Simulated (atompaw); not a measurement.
## germanium: PAW (atompaw) pseudisation with PBEsol, non-relativistic reference atom.

atompaw 4.2.0.5 was run on this input:

```
Ge 32
GGA-PBESOL loggrid 1500 logderivrange -3 5 201
4 4 3 0 0 0
4 0 1
4 1 3
0 0 0
c
c
c
v
c
c
v
c
2
2.45 2.25 1.95 1.45
y
0.6
n
y
2.65
n
y
0.1
n
bloechl sinc
3 0 ultrasoft
PWSCFOUT
UPFDX 0.0125d0 UPFXMIN -7.d0 UPFZMESH 32.d0
END
```

Command:

```bash
atompaw < Ge.input > Ge.log
```

Resulting log (summary file):

```
Completed calculations for Ge (AE)

 Exchange-correlation type: GGA, Perdew-Burke-Ernzerhof modified (PBEsol)

 Radial integration grid is logarithmic
 r0 =   2.6318935E-04 h =   8.4220592E-03   n =      1500 rmax =   8.0000000E+01

 Non-relativistic calculation

 AEatom converged in  47 iterations
   nz     =  32.00
   delta  =       2.597751418910E-17

 All Electron Orbital energies:
  n  l      occupancy      energy
  1  0      2.0000000E+00 -7.9348551E+02
  2  0      2.0000000E+00 -9.8313380E+01
  3  0      2.0000000E+00 -1.2075018E+01
  4  0      1.0000000E+00 -9.0460050E-01
  2  1      6.0000000E+00 -8.7563232E+01
  3  1      6.0000000E+00 -8.5170324E+00
  4  1      3.0000000E+00 -3.3772472E-01
  3  2      1.0000000E+01 -2.3378588E+00

 Total energy
   Total                    :    -4149.71218477641651

 ---
 Completed calculations for Ge (SC)

 Exchange-correlation type: GGA, Perdew-Burke-Ernzerhof modified (PBEsol)

 Radial integration grid is logarithmic
 r0 =   2.6318935E-04 h =   8.4220592E-03   n =      1500 rmax =   8.0000000E+01

 Non-relativistic calculation

 SCatom converged in   1 iterations
   nz     =  32.00
   delta  =       4.943732805808E-18

 Valence Electron Orbital energies:
  n  l      occupancy      energy
   4  0      1.0000000E+00 -9.0460050E-01
   4  1      3.0000000E+00 -3.3772472E-01

 Total energy
   Total                    :    -4149.71218477656657
   Valence                  :     -158.41485262585618

 PAW parameters:
       lmax =            2
         rc =    2.4685053845699652
        irc =         1087
   rc_shape =    2.2500666978607997
    rc_vloc =    1.9498780795435136
    rc_core =    1.4520095610576165
   Vloc: Non norm-conserving form with l= 3;e=   0.0000E+00
   Projector type: Bloechl + Gram-Schmidt ortho.
   Sinc^2 compensation charge shape zeroed at   2.2501E+00

 Number of basis functions     5
 No.   n  nodes  l      Energy         Cp coeff         Occ
  1    4    3    0   -0.9046005E+00 -0.6345233E+01  0.1000000E+01
  2  999    4    0    0.6000000E+00 -0.7840225E+01  0.0000000E+00
  3    4    2    1   -0.3377247E+00 -0.4505441E+01  0.3000000E+01
  4  999    3    1    0.2650000E+01 -0.6527944E+01  0.0000000E+00
  5  999    1    2    0.1000000E+00 -0.5243667E+01  0.0000000E+00

 Eigenvalues of overlap operator (in the basis of projectors):
    1        1.11342257E-02
    2        1.55682285E-01
    3        7.12850053E-01
    4        2.95775864E+00
    5        7.94964229E+00

 Orbital leakage outside PAW augmentation regions
   orb  is_core?  %out_of_sphere
   1 0    T           0.00
   2 0    T           0.00
   3 0    T           0.00
   4 0    F          28.68
   2 1    T           0.00
   3 1    T           0.00
   4 1    F          54.49
   3 2    T           0.25

 Summary of PAW energies
   Total valence energy     :   -158.41485276776288
   Smooth energy            :     -2.85961621632813
   One center               :   -155.55523655143475
   Smooth kinetic           :      3.35621458317799
   Vloc energy              :     -1.13245480747610
   Smooth exch-corr         :     -8.06360828716912
   One-center xc            :   -146.01713981908560
```

The run took about 0.97 s on one core of a shared server CPU.
